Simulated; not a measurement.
Start from `FC(F)C(F)COC(F)(F)F` and change one atom or group to get `FCCOC(F)(F)F`.

PBE0-D4/def2-TZVP geometries, multiplicity 1. Each molecule was computed in one conformer, which needn't be the lowest.

```csv
property,`FC(F)C(F)COC(F)(F)F`
LUMO energy (B3LYP/def2-TZVPP) / eV,0.87
HOMO–LUMO gap (ωB97M-V/def2-TZVPP) / eV,15.05
HOMO–LUMO gap (PBE/def2-TZVPP) / eV,8.08
LUMO energy (PBE0/def2-TZVPP) / eV,1.21
size of the dipole moment (ωB97M-V/def2-TZVPP) / D,1.97
HOMO energy (PBE/def2-TZVPP) / eV,-7.99
```

Task: Give the same properties after the change, and the shifts. (Best estimate.)

Result: Computed: 
```
                                          property  `FCCOC(F)(F)F`  shift
               LUMO energy (B3LYP/def2-TZVPP) / eV            0.91   0.04
           HOMO–LUMO gap (ωB97M-V/def2-TZVPP) / eV           14.73  -0.32
               HOMO–LUMO gap (PBE/def2-TZVPP) / eV            7.86  -0.22
                LUMO energy (PBE0/def2-TZVPP) / eV            1.25   0.04
size of the dipole moment (ωB97M-V/def2-TZVPP) / D            0.76  -1.21
                 HOMO energy (PBE/def2-TZVPP) / eV           -7.72   0.27
```

Dipoles are sizes alone; their direction can turn.

Positive LUMOs are unbound, so they and the gaps depend on the basis.

B3LYP here is the variant with VWN-RPA as its local correlation; programs differ in this.

Wall-clock times of runs on species here (15 atoms): B97M-V/def2-TZVPP single point, 3.4 s; PBE0-D4/def2-TZVP vibrational analysis, 1.9 min. They ran on one NVIDIA H100 GPU, with 4 threads of AMD EPYC 7R13. The hosts and some GPUs were shared with other jobs. The program was a development build.
